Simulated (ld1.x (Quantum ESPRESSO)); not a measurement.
# PBE PAW dataset for praseodymium (Pr), scalar-relativistic all-electron reference.

Pr (Z = 59), PAW, made with ld1.x (Quantum ESPRESSO) 7.5 (PBE, scalar-relativistic). Core [Kr] 4d10, reference 4f3 5s2 5p6 5d0 6s1.75 6p0.25. Waves: 5s (bound): rcut 1.95, rcutus 2.55 bohr; 6s (bound): rcut 1.95, rcutus 2.55 bohr; 5p (bound): rcut 2.75, rcutus 3.35 bohr; 6p (bound): rcut 2.75, rcutus 3.35 bohr; 5d (bound, empty): rcut 3.15, rcutus 4.20 bohr; 5d channel at 3.05 Ry: rcut 3.15, rcutus 4.20 bohr; 4f (bound): rcut 1.35, rcutus 1.55 bohr; 4f channel at 0.25 Ry: rcut 1.35, rcutus 1.55 bohr. Local part: all-electron potential smoothed inside 3.00 bohr (lloc = -1). Core correction: Bessel-smoothed model core inside 1.45 bohr. Augmentation charge: BESSEL, radius 1.30 bohr.

(1) Is the overlap operator S = 1 + Σ q|β⟩⟨β| positive definite (Bessel basis up to 400 Ry)?

Answers

(1) No: its lowest eigenvalue is -0.880, in the p channel, so the generalised eigenproblem breaks down once the basis is large enough.

Its largest configuration-test error is +21 meV (4f3 5s2 5p6 5d0 6s0 6p0). Test run stopped at test 4 of 7 (negative rho).

The ghost test of this file was not conclusive. Its overlap operator is not positive definite in a basis up to 400 Ry (lowest eigenvalue s -0.12, p -0.88), so the file is unfit for use: the generalised eigenproblem breaks down once the basis is large enough, and its test numbers describe a broken file.

Run time: the run behind this took 2.6 s on one thread (processor not recorded).
